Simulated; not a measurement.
One composition, many first guesses: CH(SiH3)3. Multiplicity 1 throughout.

The numbers are results of B3LYP (VWN5)/def2-TZVP, restricted, not measurements.

```tsv
	start	first stationary point	final structure	point group	ΔE (kcal/mol)
A	square planar, trans H/Si, Si/Si	minimum	same bonds, tetrahedral	C3	0.0
B	square pyramidal with the centre at the apex	minimum	same bonds, tetrahedral	C3	0.0
C	square pyramidal with the centre at the apex	minimum	same bonds, tetrahedral	C3	0.0
D	trigonal monopyramidal, Si at the apex	minimum	same bonds, tetrahedral	C3	0.0
E	tetrahedral	first-order saddle (Cs; tetrahedral; against the end: another conformation, H–Si–C–Si torsions 4/56° against 42/43/50/51°)	same bonds, tetrahedral	C3	0.0
F	seesaw, trans H/Si	minimum	same bonds, tetrahedral	C3	0.0
G	square planar, trans H/Si, Si/Si	minimum	same bonds, tetrahedral	C3	0.0
```

A symmetric start tends to keep its symmetry and may stop on a saddle point; such points were followed down their imaginary modes. ΔE is the electronic energy of the final structure above the lowest one found. Bonds are judged by distance (1.2 times the sum of covalent radii, 1.32 for bridging hydrogen, 1.5 where pieces are held stiffly; atoms across a flat four-ring of two O, N, S or halogen bridges, and doubly bridged s-block atoms, are not joined). A few starts can't show that the lowest structure is among them.
